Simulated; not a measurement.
Calculation: frozen-core CCSD(T)/cc-pVTZ // r2SCAN-D4/def2-TZVP.

Input:
```yaml
crystal:
  periodic: [false, false, false]
  atoms:
    - { symbol: O, position_ang: [0.000199, 0.010951, -1.188808] }
    - { symbol: Si, position_ang: [-1.180857, -0.047333, -0.000634] }
    - { symbol: O, position_ang: [-0.000218, -0.010483, 1.188811] }
    - { symbol: Si, position_ang: [1.180853, 0.047454, 0.000634] }
    - { symbol: H, position_ang: [-2.06761, 1.136477, 0.009884] }
    - { symbol: H, position_ang: [-1.969309, -1.29879, -0.012054] }
    - { symbol: H, position_ang: [1.969874, 1.29852, 0.012053] }
    - { symbol: H, position_ang: [2.06707, -1.136795, -0.009886] }
basis:
  gaussian: { orbitals: cc-pVTZ }
correlation:
  method: ccsd_t
```

Output:

```
WARN dft: RAYON_NUM_THREADS=2 ignored (pool sized by the plan → 2); use --threads N
Functional definition: HF
1070 factors; integrals over basis functions are off by at most 1.2e-3 eV
mean field evaluation 1: about -19863.7547 eV, gradient 4.9e1 eV
mean field evaluation 2: about -19864.0984 eV, gradient 4.9e1 eV
mean field evaluation 4: about -19868.6911 eV, gradient 3.0e0 eV
mean field evaluation 8: about -19868.7397 eV, gradient 1.1e-1 eV
mean field evaluation 16: about -19866.5865 eV, gradient 3.3e1 eV
mean field -19868.73976615 eV, -730.1627188904 hartree, gradient 2.7e-6 eV, S^2 0.000000; 0 other end points of the search recorded, 0 dependent functions left out
12 core orbitals not correlated
reference -19868.73976615 eV, -730.1627188904 hartree; 12, 12 occupied and 160, 160 virtual orbitals, 1070 factors
second order -19.14545032 eV of doubles, -0.00000000 eV of singles
cycle   1  -19.21967848 eV  change   -7.4e-2 eV  update   1.0e-1
cycle   2  -19.74306931 eV  change   -5.2e-1 eV  update   3.0e-2
cycle   3  -19.85965071 eV  change   -1.2e-1 eV  update   1.4e-2
cycle   4  -19.84283090 eV  change    1.7e-2 eV  update   2.7e-3
cycle   5  -19.84304796 eV  change   -2.2e-4 eV  update   1.2e-3
cycle   6  -19.84372694 eV  change   -6.8e-4 eV  update   3.4e-4
cycle   7  -19.84351066 eV  change    2.2e-4 eV  update   1.6e-4
cycle   8  -19.84348288 eV  change    2.8e-5 eV  update   5.2e-5
cycle   9  -19.84349833 eV  change   -1.5e-5 eV  update   2.1e-5
perturbative correction -0.72749915 eV, -0.0267351006 hartree
Total energy: -19889.31076363 eV, -730.9186891044 hartree
```

Cost: around 20 core-seconds (rough).
